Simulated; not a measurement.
Al+, 12 electrons, occupied as [He] 2s1.5 2p6 3s2 3d0.5 (fractional occupations, a model configuration).

Method: scalar-relativistic Kohn-Sham, SCAN, spin-unpolarised, spherical densities, finite nucleus; meta-GGA in the generalised Kohn-Sham scheme; Fermi nuclear charge, rms radius 3.061 fm; computed with a radial shooting solver on a logarithmic mesh with Libxc functionals.

Energy parts (Ry):
total: -480.72357
kinetic: 481.64271
electron-nucleus: -1136.11683
Hartree: 209.44303
exchange-correlation: -35.69248

Orbitals (lengths in bohr, moments of r in powers of bohr; <r^-3> diverges for s and p1/2):
| orbital | occ. | eigenvalue (Ry) | <r^2> | <r^-3> | <r^4> |
|---|---|---|---|---|---|
| 1s | 2 | -113.5302 | 0.01946 | - | 0.0009852 |
| 2s | 1.5 | -9.62503 | 0.4508 | - | 0.3763 |
| 2p | 6 | -6.67738 | 0.4346 | 37.27 | 0.4227 |
| 3s | 2 | -1.31964 | 5.722 | - | 52.77 |
| 3d | 0.5 | -0.28136 | 25.95 | 0.05287 | 1254 |

The highest occupied level is 3d at -3.828 eV. The density falls to 0.001 e/bohr^3 at r = 4.05 bohr.

The calculation behind this needed 0.12 s of wall time on one thread (processor not recorded).
